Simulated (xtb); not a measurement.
xtb input:

```bash
xtb mol.xyz --gfn 1 --opt tight --chrg 0 --uhf 0
```
mol.xyz:
```
2

K     -0.00000000    -0.00000000    -1.98622517
K      0.00000000     0.00000000     1.98622517
```

**Question.** Which total energy does the run end on?

**Answer.** -0.67542 Eh (GFN1-xTB).
